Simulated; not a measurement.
One change: `O[SiH2]OCF` becomes `COCF`.

PBE0-D4/def2-TZVP geometries, multiplicity 1. Each molecule was computed in one conformer, which needn't be the lowest.

```tsv
property	`O[SiH2]OCF`
LUMO energy (PBE0/def2-TZVPP) / eV	0.31
HOMO–LUMO gap (B3LYP/def2-TZVPP) / eV	8.66
LUMO energy (B3LYP/def2-TZVPP) / eV	-0.02
size of the dipole moment (ωB97M-V/def2-TZVPP) / D	2.48
LUMO energy (PBE/def2-TZVPP) / eV	-0.57
HOMO energy (PBE0/def2-TZVPP) / eV	-8.89
```

Task: What does the change do to each property? (Best estimate.)

Result: the program gave:
```tsv
property	`COCF`	shift
LUMO energy (PBE0/def2-TZVPP) / eV	1.56	1.25
HOMO–LUMO gap (B3LYP/def2-TZVPP) / eV	9.40	0.74
LUMO energy (B3LYP/def2-TZVPP) / eV	1.18	1.20
size of the dipole moment (ωB97M-V/def2-TZVPP) / D	1.69	-0.79
LUMO energy (PBE/def2-TZVPP) / eV	0.73	1.30
HOMO energy (PBE0/def2-TZVPP) / eV	-8.44	0.45
```

With PBE0 the HOMO rises by 0.45 eV and the LUMO rises by 1.25 eV, so the gap widens by about 0.80 eV. PBE moves the HOMO by 0.45 eV and ωB97M-V by 0.39 eV. Dipoles are sizes alone; their direction can turn.

B3LYP here is the variant with VWN-RPA as its local correlation; programs differ in this.

Positive LUMOs are unbound, so they and the gaps depend on the basis.

Wall times of runs on species here (9 to 10 atoms): PBE0-D4/def2-TZVPP single point (2 runs), 1.4 to 3.9 s each; B97M-V/def2-TZVPP single point, 4.5 s; PBE0-D4/def2-TZVP vibrational analysis, 52 s; PBE0-D4/def2-TZVP relaxation (2 runs), 11 s to 2.8 min each. They ran on 4 threads of Arm Neoverse N1 or Arm Neoverse V1. The hosts were shared with other jobs. The program was a development build.
